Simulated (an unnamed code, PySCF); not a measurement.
Pulling on the Cd1–H2 bond in CdH2 (SMILES [CdH2]) (multiplicity 1 held, fragments rigid). Energies count from the point at 1.681 Å.
Geometry at that point (charge 0, multiplicity 1):
```xyz
3

Cd     0.000     0.000     0.000
H      0.000     0.000     1.681
H      0.000     0.000    -1.681
```

```tsv
level	energy at R = 5.380 Å (eV)	cost
R-HF/3-21G	5.840	-
U-HF/LANL2DZ	2.276	-
R-HF/def2-TZVPP	5.852	-
U-HF/def2-TZVPP	2.309	-
R-PBE/def2-TZVPP	4.164	×1
U-PBE/def2-TZVPP	3.145	-
R-r2SCAN/def2-TZVPP	4.545	×2
U-r2SCAN/def2-TZVPP	3.184	-
R-B3LYP/LANL2DZ	4.363	-
U-B3LYP/LANL2DZ	2.933	-
R-B3LYP/def2-TZVPP	4.542	×0.7
U-B3LYP/def2-TZVPP	3.208	-
R-wB97X-V/def2-TZVPP	5.823	×2
U-wB97X-V/def2-TZVPP	3.373	-
R-MP2/def2-TZVPP	4.858	-
U-MP2/def2-TZVPP	3.098	-
R-SCS-MP2/def2-TZVPP	4.526	-
U-SCS-MP2/def2-TZVPP	3.195	-
R-CCSD/def2-TZVPP	3.633	-
U-CCSD/def2-TZVPP	3.171	-
R-CCSD(T)/def2-TZVPP	2.409	×2
U-CCSD(T)/def2-TZVPP	3.199	-
CASSCF(2,2)/def2-TZVPP	2.788	-
SC-NEVPT2 on CASSCF(2,2)/def2-TZVPP	3.129	-
FIC-NEVPT4(SD) on CASSCF(2,2)/def2-TZVPP	3.207	-
FIC-MRCISD on CASSCF(2,2)/def2-TZVPP	3.181	-
FIC-MRCISD+Q on CASSCF(2,2)/def2-TZVPP	3.236	-
```

The rows run from 2.276 (U-HF/LANL2DZ) to 5.852 eV (R-HF/def2-TZVPP). In def2-TZVPP the value moves U-HF 2.309, U-MP2 3.098, U-CCSD 3.171, U-CCSD(T) 3.199, a shift of 0.890 from U-HF to U-CCSD(T). The 4 U-functionals in def2-TZVPP without D3 or D4 span 0.227, from U-PBE to U-wB97X-V. At this distance R-CCSD ends too high (3.633 eV) and R-CCSD(T) falls too low (2.409 eV), against about 3.2 eV from U-CCSD(T) and FIC-MRCISD: this is a failure of coupled cluster on a closed-shell reference for a broken bond, and neither value is the bond's true energy.

R- and RO- levels are restricted; in cc, def2 and unpolarised 6-31G sets they are followed outwards from rest. Unrestricted levels (U-) break spin symmetry where that is lower. Active spaces are followed from a long bond inwards. Levels need not reach the same state.

Cores are frozen in the correlated methods. Rows in 3-21G, LANL2DZ carry no dispersion term and start afresh at each structure; the Pople sets are all-electron and without relativity. LANL2DZ brings its own core potentials from Na on.

Doubts at one or more of the structures used: a restricted determinant that unrestricted orbitals would lower (R-HF/3-21G, R-HF/def2-TZVPP, R-PBE/def2-TZVPP, R-r2SCAN/def2-TZVPP, R-B3LYP/def2-TZVPP, R-wB97X-V/def2-TZVPP, R-MP2/def2-TZVPP, R-SCS-MP2/def2-TZVPP, R-CCSD/def2-TZVPP, R-CCSD(T)/def2-TZVPP); a spin-contaminated determinant (U-HF/LANL2DZ, U-HF/def2-TZVPP, U-PBE/def2-TZVPP, U-r2SCAN/def2-TZVPP, U-B3LYP/LANL2DZ, U-B3LYP/def2-TZVPP, U-wB97X-V/def2-TZVPP, U-MP2/def2-TZVPP, U-SCS-MP2/def2-TZVPP, U-CCSD/def2-TZVPP, U-CCSD(T)/def2-TZVPP); other coupled-cluster roots lie near (R-CCSD/def2-TZVPP, R-CCSD(T)/def2-TZVPP); T1 above 0.05 (R-CCSD/def2-TZVPP, R-CCSD(T)/def2-TZVPP).

Codes used: unnamed code; PySCF for 3-21G rows, LANL2DZ rows. Values without a source in brackets are computed. In def2 rows elements past Kr take small-core potentials, without spin–orbit coupling.

Costs are rough ratios of core time to R-PBE/def2-TZVPP (about 1.4 s over the structures, on one shared machine); a dash marks a level with no comparable run of its own.
